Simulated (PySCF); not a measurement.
Two species compared at the same levels of theory.

First species: C₆H₉FO₂.
SMILES: `CO[C@@H]1C[C@@H]2O[C@]2(F)C1`

Second species: C7H11FO2.
InChI=1S/C7H11FO2/c1-2-6(8)7(9)10-5-3-4-5/h5-6H,2-4H2,1H3/t6-/m1/s1

Levels: PBE0/pcSseg-1 for HOMO energy, LUMO energy and HOMO–LUMO gap. Geometries: GFN2-xTB. Each structure is a single optimised conformer of the isolated species, non-relativistic unless stated; the electronic structure was computed with PySCF and density fitting.

Dipoles, sizes and rotational constants follow the conformer. The torsions of the flexible species, by atom-mapped SMILES:
- `[CH3:1][CH2:2][C@@H:3]([F:4])[C:5](=[O:6])[O:7][CH:8]1[CH2:9][CH2:10]1`: C1–C2–C3–F4 -64°, C2–C3–C5–O6 69°, C3–C5–O7–C8 179°, C5–O7–C8–C9 147°

The conformers of `CO[C@@H]1C[C@@H]2O[C@]2(F)C1` aren't listed.

```json
{"property": "HOMO energy", "column X": "-8.01 eV", "column Y": "-7.56 eV"}
{"property": "LUMO energy", "column X": "0.11 eV", "column Y": "1.25 eV"}
{"property": "HOMO–LUMO gap", "column X": "8.12 eV", "column Y": "8.81 eV"}
```

(1) Which column belongs to which species?

(2) How does each property change from the first species to the second?

Results:

(1) Column X is the second species and column Y the first. The first has 18 atoms and 70 electrons, the second 21 and 78.

(2) HOMO energy -0.45 eV; LUMO energy -1.14 eV; HOMO–LUMO gap -0.69 eV.

Time and hardware: of two timed runs behind this (PBE0/pcSseg-1 NMR shielding; inputs of 18 to 21 atoms), the shorter took 33 s of wall time and the longer 44 s, on one thread (processor not recorded).
